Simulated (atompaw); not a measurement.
# How hard is this Mg (Z = 12) PAW (atompaw) potential?

magnesium (Mg), PAW, made with atompaw 4.2.0.5 (PBE, scalar-relativistic). Core [He], reference 2s2 2p6 3s2 3p0. Waves: 2s (bound); 3s (bound); 2p (bound); 3p (bound, empty). Local part: troulliermartins scheme with l = 2 at 0 Ry, radius 1.05 bohr. Core correction: smooth core density matched at 0.70 bohr. Augmentation charge: besselshape compensation charge, radius 1.20 bohr; PAW radius 1.35 bohr; waves and projectors: bloechl.

The pseudo-atom Hamiltonian at the reference potential is diagonalised in spherical Bessel functions j_l(qr) that vanish at 20 bohr, with q² up to the cutoff. All-electron valence levels (Ry): 2s -5.8685, 3s -0.3458, 2p -3.4261, 3p -0.0977.

Problem. How do the lowest levels (Ry) of each channel move with the cutoff, and are there ghosts?

Solution.

```csv
cutoff (Ry),s #1,s #2,s #3,p #1,p #2,p #3,d #1,d #2,f #1,f #2,Σ f·Δε (mRy)
8,-3.4212,-0.2203,0.0177,-0.7462,-0.0090,0.0823,0.0530,0.1351,0.1079,0.2295,21224.7
15,-4.5154,-0.2840,0.0089,-1.6519,-0.0428,0.0620,0.0530,0.1349,0.1079,0.2295,13474.9
30,-5.5810,-0.3345,0.0028,-2.7782,-0.0753,0.0506,0.0530,0.1348,0.1079,0.2295,4484.6
45,-5.8218,-0.3436,0.0018,-3.2189,-0.0892,0.0469,0.0530,0.1348,0.1079,0.2295,1340.6
70,-5.8654,-0.3457,0.0015,-3.3979,-0.0962,0.0452,0.0530,0.1348,0.1079,0.2295,175.6
100,-5.8661,-0.3458,0.0015,-3.4250,-0.0977,0.0449,0.0530,0.1348,0.1079,0.2295,11.1
160,-5.8684,-0.3458,0.0015,-3.4259,-0.0977,0.0449,0.0530,0.1348,0.1079,0.2295,1.2
230,-5.8685,-0.3458,0.0015,-3.4261,-0.0977,0.0448,0.0530,0.1348,0.1079,0.2295,0.0
400,-5.8685,-0.3458,0.0015,-3.4261,-0.0977,0.0448,0.0530,0.1348,0.1079,0.2295,0.0
```

Result: no extra level below or beside the all-electron valence levels (s, p, d, f tested); 10 mRy is reached at 110 Ry and 1 mRy at 180 Ry.

Run time: the atompaw run behind this took 1.7 s (wall time) on one thread (processor not recorded).
